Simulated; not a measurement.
A nudged elastic band was laid between two geometries of CH7BFNOSi (13 atoms, charge 0, multiplicity 1).

Level of theory: RKS PBE/STO-3G.

* movable images: 7
* climbing image: yes
* spring: 5.0 eV/Å²
* optimiser: quadratic models (default)
* start path: through a guess of the saddle point
* force threshold: 0.05 eV/Å
* iteration limit: 60
* end points: relaxed

Initial state:

```xyz
13
Properties=species:S:1:pos:R:3
C 0.197 -2.405 0.465
Si 0.522 -0.599 0.063
O -0.986 0.211 0.177
B -1.107 1.564 -0.109
N -0.029 2.422 -0.526
F -2.334 2.101 0.027
H -0.522 -2.850 -0.242
H -0.212 -2.522 1.481
H 1.131 -2.989 0.408
H 1.490 -0.040 1.008
H 1.087 -0.479 -1.282
H 0.953 2.121 -0.703
H -0.170 3.430 -0.753
```

Final state:

```xyz
13
Properties=species:S:1:pos:R:3
C 0.201 -2.401 0.483
Si 0.514 -0.608 0.021
O -0.996 0.201 0.128
B -1.112 1.559 -0.133
N -0.025 2.426 -0.507
F -2.345 2.090 -0.026
H -0.529 -2.869 -0.197
H -0.191 -2.488 1.510
H 1.135 -2.984 0.428
H 1.495 -0.018 0.933
H 1.057 -0.527 -1.336
H -0.156 3.445 -0.685
H 0.973 2.142 -0.606
```

Which bonds break or form, and what moves?

No bond is made or broken. The dihedral O3–B4–N5–H13 changes from 179 to -1° by way of a nearly straight angle O3–B4–N5 (up to 174°), not by a turn about the bond. The two ends are copies of one structure, up to a mirror image or an exchange of like atoms.

Give the energies along the band, and the barrier.

The run ended unconverged. The highest image is number 2 of 0 to 8, 692.3 kJ/mol above the ends, which have the same energy within 2 meV. The band didn't meet its force threshold, so its energies are provisional: the largest band force was still 0.31 eV/Å, and over the last iterations the top moved between 7.18 and 7.22 eV. Neighbouring images lie up to 4.0 Å apart, so the band is torn or far too coarse. Inner images lie below an end point, which means an intermediate or an end that isn't the lowest structure nearby. Limits of this set-up: minimal basis.

| image | path coordinate (Å) | energy (kJ/mol) | angle O3–B4–N5 (°) |
| --- | --- | --- | --- |
| 0 | 0.00 | 0.0 | 125 |
| 1 | 3.96 | 4.8 | 120 |
| 2 | 7.92 | 692.3 | 174 |
| 3 | 10.68 | 120.1 | 135 |
| 4 | 13.46 | -6.4 | 118 |
| 5 | 16.23 | 1.2 | 118 |
| 6 | 19.00 | 306.5 | 120 |
| 7 | 21.78 | 5.4 | 124 |
| 8 | 24.55 | 0.0 | 125 |

The run took 13 min on 1 thread of Intel(R) Xeon(R) Platinum 8488C (Sapphire Rapids), on a shared host, peak memory 0.12 GiB.
